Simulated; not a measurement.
`CB[CH2][AlH2]` + `C=C=C=N` → `C=C=C=[N][AlH2]` + `CBC`  (ligand exchange at the Al–C bond)

Calculated with an electronic-structure code (gas phase, PBE0-D4/def2-TZVP geometries, no zero-point term in ΔE). CCSD(T)/CBS is the MP2 limit (def2-TZVPP, def2-QZVPP) plus CCSD(T) − MP2 in def2-TZVPP, frozen cores. DFT in def2-TZVPP. Each species was taken in one conformer, which may not be the lowest.

Q: Is it downhill or uphill in electronic energy at CCSD(T)/CBS, and by how much? (Estimate.)

A: the program gave: Downhill: ΔE = -0.86 eV.

Q: What do these levels give: BLYP-D4, PBE0-D4, PBE-QIDH, MP2/def2-SVP, HF/def2-QZVPP, SCS-MP2/def2-QZVPP? (Estimate.)

A: Computed: BLYP-D4 -0.95, PBE0-D4 -0.85, PBE-QIDH -0.91, MP2/def2-SVP -1.01, HF/def2-QZVPP -1.11, SCS-MP2/def2-QZVPP -0.96 eV.

Largest T1 diagnostic among the species: 0.016.

Leaving LDA and LC-ωPBE aside and taking each functional with its dispersion term where it has one, the values, not all of them listed here, spread over 0.19 eV, from BHLYP-D4 to revPBE-D4. At CCSD(T), def2-SVP lies −0.06 eV from the extrapolated value and def2-TZVPP −0.00 eV. The D4 term adds +0.04 eV with B3LYP and +0.02 eV with PBE0; it sums over pairs of atoms, weighted by their polarisabilities, and B3LYP, whose exchange is more repulsive, gets the larger term.

B3LYP here is the variant with VWN-RPA as its local correlation; programs differ in this.

Wall-clock times of runs on species here (7 to 12 atoms): BLYP-D4/def2-TZVPP single point (4 runs), 1.4 to 2.8 s each; LC-wPBE/def2-TZVPP single point (3 runs), 1.6 to 3.3 s each; MP2/def2-QZVPP single point (4 runs), 12 to 25 s each; PBE0-D4/def2-TZVP vibrational analysis (4 runs), 52 s to 2.8 min each. They ran on 2 threads of various AMD EPYC and Arm Neoverse processors (where recorded). Some hosts were shared, and the program was a development build.
